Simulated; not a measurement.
Reactions of CH₄Cl₂GeS (`[SH][GeH2][CH](Cl)Cl`).

Calculated with an electronic-structure code (gas phase, PBE0-D4/def2-TZVP geometries, no zero-point term in ΔE). CCSD(T)/CBS is the MP2 limit (def2-TZVPP, def2-QZVPP) plus CCSD(T) − MP2 in def2-TZVPP, frozen cores. This one scheme is used for every species. DFT in def2-TZVPP. For Ge outer-core shells are correlated without core-valence functions, which leaves a few kJ/mol of doubt a bond. Scalar relativity is left out up to krypton. One conformer a species, not always the lowest. Close contacts that the SMILES don't draw, and that count in the energies: Cl···Al 2.53 Å in `[AlH2][CH2]C(Cl)Cl`.

```tsv
reaction	CCSD/CBS(def2) (kJ/mol)	PBE-D4 (kJ/mol)	MP2/CBS(def2) (kJ/mol)
`[SH][GeH2][CH](Cl)Cl` + H₂ → `ClCCl` + `[SH][GeH3]`	-39	-32	-20
`[SH][GeH2][CH](Cl)Cl` + PH₃ → `[PH2][GeH2][SH]` + `ClCCl`	-43	-50	-39
`[SH][GeH2][CH](Cl)Cl` + H–F → `[F][GeH2][SH]` + `ClCCl`	-76	-77	-64
`[SH][GeH2][CH](Cl)Cl` + `CO[CH2][AlH2]` → `C[O][GeH2][SH]` + `[AlH2][CH2]C(Cl)Cl`	-137	-141	-146
```

**Question.** Give the CCSD(T)/CBS values in the same order. (Estimate.)

**Answer.** The calculation gave: -31, -41, -71, -141 kJ/mol.

Largest T1 diagnostic: 0.013, for PH₃.

Wall times of runs on species here: MP2/def2-QZVPP single point (7 runs), 3.1 to 35 s each. They ran on 2 to 4 threads of AMD EPYC 7R13 or Arm Neoverse V1 (where recorded), plus one NVIDIA H100 GPU for one of the runs. Some shared hosts and GPUs; development build.
